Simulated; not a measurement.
HF2 (SMILES F.[F-]), charge -1, singlet, at a GFN2-xTB geometry (a gas-phase anion, which may not be bound at this level); WB97M-V/STO-3G.

Input for the program:
Input:
```yaml
crystal:
  periodic: [false, false, false]
  atoms:
    - {symbol: F, position_ang: [-0.00000000, -0.00000000, -1.14069843]}
    - {symbol: H, position_ang: [0.00000000, 0.00000000, 0.00000000]}
    - {symbol: F, position_ang: [0.00000000, 0.00000000, 1.14069843]}
basis:
  gaussian:
    orbitals: STO-3G
hamiltonian:
  xc: {name: wB97M-V}
total_charge: -1
```

Q: Predict the main parts of the log of this run.

A: 
```
Functional definition: wB97M-V
144 factors; integrals over basis functions are off by at most 8.0e-6 eV
39 factors; integrals over basis functions are off by at most 4.1e-7 eV
mean field evaluation 1: about -5362.7834 eV, gradient 9.8e0 eV
mean field evaluation 2: about -5363.2013 eV, gradient 7.5e-1 eV
mean field evaluation 4: about -5363.2042 eV, gradient 1.7e-1 eV
mean field evaluation 8: about -5363.2043 eV, gradient 4.8e-6 eV
mean field -5363.20428144 eV, -197.0941220326 hartree, gradient 2.4e-6 eV, S^2 0.000000; 0 other end points of the search recorded, 0 dependent functions left out
reference -5363.20429160 eV, -197.0941224058 hartree; 10, 10 occupied and 1, 1 virtual orbitals, 144 factors
Total energy: -5363.20429160 eV, -197.0941224058 hartree
```
